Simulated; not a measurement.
A nudged elastic band was laid between two geometries of C$_{3}$H$_{6}$GeO (11 atoms, charge 0, multiplicity 1).

The calculation used RKS PBE-D4/def2-mTZVP.

```json
{
 "movable images": "5",
 "climbing image": "yes",
 "spring": "5.0 eV/Å²",
 "optimiser": "quadratic models (default)",
 "start path": "through a guess of the saddle point",
 "force threshold": "0.05 eV/Å",
 "iteration limit": "60",
 "end points": "relaxed"
}
```

Initial state:

```xyz
11
Properties=species:S:1:pos:R:3
C -1.783 0.532 0.764
Ge 0.080 0.797 0.191
C 1.418 -0.604 0.365
C 0.999 -0.492 -0.903
O 1.222 -1.056 -2.113
H -2.018 -0.540 0.753
H -2.474 1.057 0.090
H -1.931 0.919 1.782
H 0.526 2.284 0.149
H 2.123 -1.196 0.951
H 1.903 -1.758 -2.009
```

Final state:

```xyz
11
Properties=species:S:1:pos:R:3
C -1.742 0.493 0.693
Ge 0.147 0.737 0.193
C 1.492 -0.608 0.568
C 1.155 -0.639 -0.724
O 1.541 -1.392 -1.788
H -1.967 -0.580 0.753
H -2.407 0.958 -0.048
H -1.940 0.951 1.672
H 0.565 2.224 0.024
H 2.169 -1.123 1.251
H 1.053 -1.079 -2.574
```

(1) What changes between the two ends?

(2) Give the energies along the band, and the barrier.

(3) What is the geometry of the highest image?

(4) What are the harmonic wavenumbers there?

The band took 9 iterations and of the order of 5 core-minutes.

Results:

(1) No bond is made or broken. The dihedral C3–C4–O5–H11 goes from 0 to -179°.

(2) The run converged. The highest image is number 3 of 0 to 6, 5.9 kcal/mol above the first end and 6.7 kcal/mol above the last; the last end lies 0.8 kcal/mol below the first. A vibrational analysis at the climbing image gives one clearly imaginary mode, 465i cm⁻¹: a first-order saddle point.

```tsv
image	path coordinate (Å)	energy (kcal/mol)	dihedral C3–C4–O5–H11 (°)
0	0.00	0.0	0
1	0.36	0.8	16
2	0.72	3.9	50
3	1.08	5.9	88
4	1.48	3.6	127
5	1.89	0.2	160
6	2.29	-0.8	-179
```

(3) 
```xyz
11
Properties=species:S:1:pos:R:3
C -1.764 0.492 0.705
Ge 0.098 0.822 0.149
C 1.478 -0.537 0.456
C 1.171 -0.459 -0.837
O 1.617 -1.009 -2.014
H -1.971 -0.585 0.655
H -2.465 1.019 0.045
H -1.930 0.838 1.734
H 0.515 2.317 0.216
H 2.172 -1.104 1.084
H 1.145 -1.850 -2.173
```

(4) 465i, 97, 123, 173, 277, 345, 499, 549, 593, 596, 666, 772, 783, 844, 960, 1038, 1182, 1248, 1436, 1441, 1624, 2045, 2982, 3062, 3074, 3079, 3664 cm⁻¹.

Time of the run: 2.7 min on 2 threads of Intel(R) Xeon(R) Platinum 8259CL CPU @ 2.50GHz (Skylake/Cascade Lake), with other jobs on the host, peak memory 0.22 GiB.
